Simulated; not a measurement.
A set of 12 reactions (ligand exchange), with CCSD(T)/CBS values in kJ/mol:

| reaction | ΔE |
| --- | --- |
| `[BH2][GeH]([CH3])[F]` + `N[SiH]1CN1` → `BN[SiH]1CN1` + `[CH3][GeH2][F]` | -149.6 |
| `[F][Zr]([Cl])([Cl])[Cl]` + NH₃ → `[NH2][Zr]([F])([Cl])[Cl]` + HCl | 87.1 |
| `[SiH3][GeH2][SiH3]` + H–F → `[F][GeH2][SiH3]` + SiH₄ | -20.6 |
| `COBCl` + HCl → `ClBCl` + CH₃OH | 58.4 |
| `B[SiH](N)P` + HCl → `B[SiH](N)Cl` + PH₃ | -74.9 |
| `C[SiH]([SiH3])[NH][AlH2]` + `BOCO` → `BOCO[SiH3]` + `C[SiH2][NH][AlH2]` | -86.0 |
| `[O]=[W](=[O])([F])[Cl]` + HCl → `[O]=[W](=[O])([Cl])[Cl]` + H–F | -10.5 |
| `C=NB(F)[SiH3]` + H₂Se → `FB([SiH3])[SeH]` + `C=N` | 15.4 |
| `CS[SiH](O)O` + NH₃ → `CS[SiH](N)O` + H₂O | 45.2 |
| `[SH][Ge]([SH])([SH])[SH]` + HCl → `[SH][Ge]([SH])([SH])[Cl]` + H₂S | -20.7 |
| `BC(C)[SeH]` + `CN[SiH2]N` → `BN[SiH2]NC` + `CC[SeH]` | -141.6 |
| `S[SiH2][GeH3]` + HCl → `Cl[SiH2][GeH3]` + H₂S | -34.9 |

Computed with an electronic-structure code on PBE0-D4/def2-TZVP structures; ΔE is electronic, products minus reactants. CCSD(T)/CBS is the MP2 limit (def2-TZVPP, def2-QZVPP) plus CCSD(T) − MP2 in def2-TZVPP, frozen cores. This one scheme is used for every species. Functionals use def2-TZVPP. B3LYP here is the variant with VWN-RPA as its local correlation; programs differ in this. Elements past krypton have def2 core potentials. For Ge, Se, W, Zr outer-core shells are correlated without core-valence functions, which leaves a few kJ/mol of doubt a bond. Scalar relativity is left out up to krypton. One conformer a species, not always the lowest. Close contacts that the SMILES don't draw, and that count in the energies: Cl···B 2.18 Å in `B[SiH](N)Cl`.

**Question.** Give the mean, mean absolute and largest difference (level minus CCSD(T)/CBS, kJ/mol) for: PBE0-D4, B3LYP-D4, B2PLYP, PBE, r2SCAN, B3LYP, HF/def2-TZVPP, MP2/def2-TZVPP, CCSD/def2-TZVPP, HF/def2-QZVPP, SCS-MP2/def2-QZVPP, HF/CBS(def2), MP2/CBS(def2), CCSD/CBS(def2). (An estimate is asked.)

**Answer.** The program gave:
```tsv
level	mean	mean absolute	largest
PBE0-D4	3.6	4.7	19.1
B3LYP-D4	0.1	5.6	15.7
B2PLYP	-2.1	6.4	-18.3
PBE	4.1	6.4	24.7
r2SCAN	1.9	5.4	14.8
B3LYP	-1.2	8.3	-22.5
HF/def2-TZVPP	-6.6	14.4	-41.1
MP2/def2-TZVPP	-2.8	3.5	-12.7
CCSD/def2-TZVPP	-1.0	3.8	-9.0
HF/def2-QZVPP	-6.8	15.2	-43.9
SCS-MP2/def2-QZVPP	-4.0	4.7	-14.9
HF/CBS(def2)	-6.8	15.3	-44.3
MP2/CBS(def2)	-2.4	3.6	-17.2
CCSD/CBS(def2)	-0.5	2.2	-4.4
```

The largest T1 diagnostic in the set is 0.022, for `[O]=[W](=[O])([F])[Cl]` (customary mark 0.02).

CCSD(T)/CBS is a level of theory with its own doubt, and the functionals carry their triple-zeta basis error, so these figures describe this set and don't rank the functionals.

Wall-clock times of runs on species here (2 to 15 atoms): PBE0-D4/def2-TZVPP single point (40 runs), 0.15 to 17 s each on 2 to 4 threads, plus one NVIDIA H100 GPU for 2 of the runs; CCSD(T)/def2-QZVPP single point (11 runs), 0.75 to 87 s each on 2 threads, plus one NVIDIA H100 GPU for one of the runs; PBE0-D4/def2-TZVP relaxation (40 runs), 0.6 s to 2.9 min each on 2 to 4 threads, plus one NVIDIA H100 GPU for 2 of the runs; PBE0-D4/def2-TZVP vibrational analysis (30 runs), 0.8 s to 6.2 min each on 2 to 4 threads, plus one NVIDIA H100 GPU for one of the runs. They ran on various AMD EPYC, Arm Neoverse and Intel Xeon processors (where recorded). Some hosts and some GPUs were shared, and the program was a development build.
